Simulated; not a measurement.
Reactions of `[SiH3][CH](Cl)[InH2]`.

Program: an electronic-structure code. Geometries: PBE0-D4/def2-TZVP. ΔE: electronic, gas phase. CCSD(T)/CBS is the MP2 limit (def2-TZVPP, def2-QZVPP) plus CCSD(T) − MP2 in def2-TZVPP, frozen cores. This one scheme is used for every species. Functionals use def2-TZVPP. B3LYP here is the variant with VWN-RPA as its local correlation; programs differ in this. Elements past krypton have def2 core potentials. For In, Se outer-core shells are correlated without core-valence functions, which leaves a few kJ/mol of doubt a bond. Scalar relativity is left out up to krypton. One conformer a species, not always the lowest. Close contacts that the SMILES don't draw, and that count in the energies: In···Cl 2.92 Å in `[SiH3][CH](Cl)[InH2]`; In···Cl 2.96 Å in `CO[CH](Cl)[InH2]`.

```csv
reaction,CCSD/CBS(def2) (kJ/mol),B3LYP-D4 (kJ/mol),B2PLYP (kJ/mol),MP2/CBS(def2) (kJ/mol)
`[SiH3][CH](Cl)[InH2]` + `CO[SiH3]` → `[SiH3][O][InH2]` + `CC([SiH3])Cl`,-131,-127,-132,-134
`[SiH3][CH](Cl)[InH2]` + HCl → `Cl[CH](Cl)[InH2]` + SiH₄,75,65,66,77
`[SiH3][CH](Cl)[InH2]` + `OB1CN1` → `[InH2][B]1CN1` + `OC([SiH3])Cl`,168,160,162,176
`[SiH3][CH](Cl)[InH2]` + `C[Se]BCl` → `C[Se]B[SiH3]` + `Cl[CH](Cl)[InH2]`,163,156,160,172
`[SiH3][CH](Cl)[InH2]` + `FBOCF` → `[F][InH][CH]([SiH3])Cl` + `BOCF`,73,74,74,69
`[SiH3][CH](Cl)[InH2]` + CH₃OH → `CO[CH](Cl)[InH2]` + SiH₄,85,71,74,90
`[SiH3][CH](Cl)[InH2]` + `CB(N)CCl` → `CB(N)C[SiH3]` + `Cl[CH](Cl)[InH2]`,2,-2,-1,-1
`[SiH3][CH](Cl)[InH2]` + `B[Se]C` → `C[Se][InH2]` + `BC([SiH3])Cl`,-42,-48,-45,-37
```

Task: Give the CCSD(T)/CBS values in the same order. (Best estimate.)

Result: the program gave: -130, 75, 168, 161, 72, 83, 1, -37 kJ/mol.

Largest T1 diagnostic: 0.015, for `[SiH3][O][InH2]`.

Wall times of runs on species here (2 to 15 atoms): PBE0-D4/def2-TZVPP single point (22 runs), 0.2 to 14 s each; PBE0-D4/def2-TZVP vibrational analysis (21 runs), 1.5 s to 7.5 min each. They ran on 2 to 4 threads of various AMD EPYC, Arm Neoverse and Intel Xeon processors (where recorded). Some hosts were shared, so the times are rough. The program was a development build.
